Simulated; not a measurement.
Species: the phosphorus ion P+. Configuration: [Ne] 3p2 3d2 (not the ground configuration). Method: scalar-relativistic Kohn-Sham, BLYP, spin-polarised, spherical densities, point nucleus; open shells are filled with parallel spins first; computed with a radial shooting solver on a logarithmic mesh with Libxc functionals.

X-ray form factor f0, the Fourier transform of the density (f0(0) = 14):

sin(theta)/lambda (1/angstrom)  f0 (electrons)
0.05                                    13.479
0.1                                     12.290
0.15                                    11.036
0.2                                     10.003
0.25                                     9.210
0.3                                      8.588
0.4                                      7.588
0.5                                      6.683
0.6                                      5.803
0.8                                      4.243
1                                        3.104
1.25                                     2.231
1.5                                      1.758
2                                        1.337

Timing: the calculation behind this took 0.22 s (wall time) on one thread (processor not recorded).
